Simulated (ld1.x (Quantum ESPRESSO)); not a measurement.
Pseudopotential generation for cadmium (Cd): ultrasoft, PBE, scalar-relativistic.

Cd, ultrasoft, made with ld1.x (Quantum ESPRESSO) 7.5 (PBE, scalar-relativistic). Core [Kr] 4d10, reference 5s1.5 5p0 (charge +0.5). Waves: 5s (bound): rcut 0.75, rcutus 0.95 bohr; 5s channel at -0.15 Ry: rcut 0.75, rcutus 0.95 bohr; 5p (bound, empty): rcut 2.80, rcutus 3.55 bohr; 5p channel at 0.8 Ry: rcut 2.80, rcutus 3.55 bohr. Local part: all-electron potential smoothed inside 2.40 bohr (lloc = -2). Core correction: a·sin(br)/r model core inside 0.65 bohr. Augmentation charge: PSQ, inside the norm-conserving radii.

All-electron outer shells of the reference configuration (PBE, scalar-relativistic, ld1.x):

```tsv
shell	level (eV)	outermost node (bohr)	outermost maximum (bohr)
5s	-9.23	1.06	2.29
5p	-4.11	1.19	3.02
```

Task: Does the generator finish with these settings?

Result: No. ld1.x (Quantum ESPRESSO) 7.5 stopped with "run_pseudo: Errors in PS-KS equation": the pseudo-atom solver did not find the valence states with the expected number of nodes, which is the usual sign of a ghost state. The 5s radius of 0.95 bohr lies inside the outermost node of the all-electron wave at 1.06 bohr. Before that it printed "Warning: n=1, l=0 expected 0 nodes, found 1".

Time and hardware: the calculation behind this lasted 0.42 s of wall time on one thread (processor not recorded).
